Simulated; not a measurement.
Q: Excited configurations of At XXXIII: one electron is placed in a higher orbital outside [Kr] 4d10 4f6. The ground configuration is [Kr] 4d10 4f7. Method: scalar-relativistic Kohn-Sham, r2SCAN, spin-polarised, spherical densities, finite nucleus; open shells are filled with parallel spins first (spin-orbit coupling, left out, can overturn this in heavy ions); meta-GGA in the generalised Kohn-Sham scheme; Fermi nuclear charge, rms radius 5.5391 fm; computed with a radial shooting solver on a logarithmic mesh with Libxc functionals. Excitation = E - E(ground); binding = E(ion) - E, where the ion is the core of charge +33; n* = 33/sqrt(2 binding) in atomic units. These energies are relativistic, and a one-electron ion of charge +33 with no core already has n* below n in this formula (scalar-relativistic equation, point nucleus: 5s 4.975, 5f 4.996, 6p 5.984, 6d 5.992, 6f 5.995, 7s 6.974, 7d 6.991). The quantum defect is therefore taken as that value minus n*, so that it holds no relativistic shift of the bare ion.

| outer orbital | excitation (eV) | binding (eV) | n* | quantum defect | eigenvalue (eV) | <r> (bohr) |
|---|---|---|---|---|---|---|
| 5s | 192.69 | 1057.4 | 3.743 | 1.232 | -1042.7 | 0.6491 |
| 5f | 529.48 | 720.63 | 4.534 | 0.462 | -707.27 | 0.7564 |
| 6p | 647.08 | 603.03 | 4.957 | 1.027 | -595.53 | 1.101 |
| 6f | 767.98 | 482.14 | 5.544 | 0.452 | -474.45 | 1.219 |
| 7s | 804.33 | 445.79 | 5.765 | 1.209 | -440.48 | 1.522 |
| 7d | 868.87 | 381.25 | 6.234 | 0.757 | -376.12 | 1.687 |

Estimate the row for 6d.

A: excitation (eV) 707.34; binding (eV) 542.78; n* 5.225; quantum defect 0.767; eigenvalue (eV) -535.13; <r> (bohr) 1.164. The Delta-SCF ionisation energy is 1250.1 eV (NIST Atomic Spectra Database: 1250 eV, theoretical). Self-interaction in the functional shifts the binding energies and quantum defects, so they are the method's values and not measured ones. Open shells are spherical and high-spin; term and fine-structure splittings are not resolved. Spin-orbit splitting is averaged out at the scalar-relativistic level.

Run times: 9 timed runs behind this took 0.18 to 0.24 s of wall time each (median 0.21 s), on one thread (processor not recorded).
